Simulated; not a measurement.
Method: PBE-D3(BJ)/def2-SVP run with an electronic-structure code. All species are isolated molecules in the gas phase. One relaxed conformer stands for a flexible species; it need not be the lowest.  In the def2 sets, heavy atoms carry core potentials.

Reference species: football cage [(HSn)11(methylSn)O14(OH)6]2+, five-coordinate site (charge +2, multiplicity 1).

* **HOMO–LUMO gap**: 3.81 eV
* **HOMO**: -12.04 eV
* **vertical electron affinity (Delta-SCF)**: 6.77 eV

After one change: the HOMO–LUMO gap falls by 0.55 eV; the HOMO rises by 0.66 eV; the vertical electron affinity (Delta-SCF) drops by 0.08 eV.

Task: What was changed between the two runs? The new species is one of these.
A) football cage [(HSn)11(trifluoromethylSn)O14(OH)6]2+, five-coordinate site
B) football cage [(HSn)11(benzylSn)O14(OH)6]2+, five-coordinate site
C) football cage [(HSn)11(tert-butylSn)O14(OH)6]2+, five-coordinate site
D) football cage [(HSn)11(allylSn)O14(OH)6]2+, five-coordinate site

Result: C, football cage [(HSn)11(tert-butylSn)O14(OH)6]2+, five-coordinate site
